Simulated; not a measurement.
Question: Es69+, configuration [Ar] 3d10 4s2. Calculated with a radial shooting solver on a logarithmic mesh with Libxc functionals: scalar-relativistic Kohn-Sham, SCAN, spin-polarised, spherical densities, finite nucleus; meta-GGA in the generalised Kohn-Sham scheme; Fermi nuclear charge, rms radius 5.85 fm (estimated from 0.836 A^(1/3) + 0.57 fm). Some entries of the table are withheld. Estimate them.

orbital,occ.,eigenvalue (hartree),r(max) (bohr),<r^2> (bohr^2)
1s,2,(1),0.007062,(2)
2s,2,(3),0.04289,0.003109
2p,6,-963.2546,0.03749,0.002897
3s,2,-413.8956,0.1210,(4)
3p,6,(5),0.1251,0.02102
3d,10,-322.2569,0.1022,0.01736
4s,2,-205.3097,(6),0.07351

Answer: 
(1) 1s eigenvalue (hartree): -5283.597
(2) 1s <r^2> (bohr^2): 0.0002113
(3) 2s eigenvalue (hartree): -1152.915
(4) 3s <r^2> (bohr^2): 0.01929
(5) 3p eigenvalue (hartree): -361.1121
(6) 4s r(max) (bohr): 0.2538

The run behind this took 0.35 s of wall time on one thread (processor not recorded).
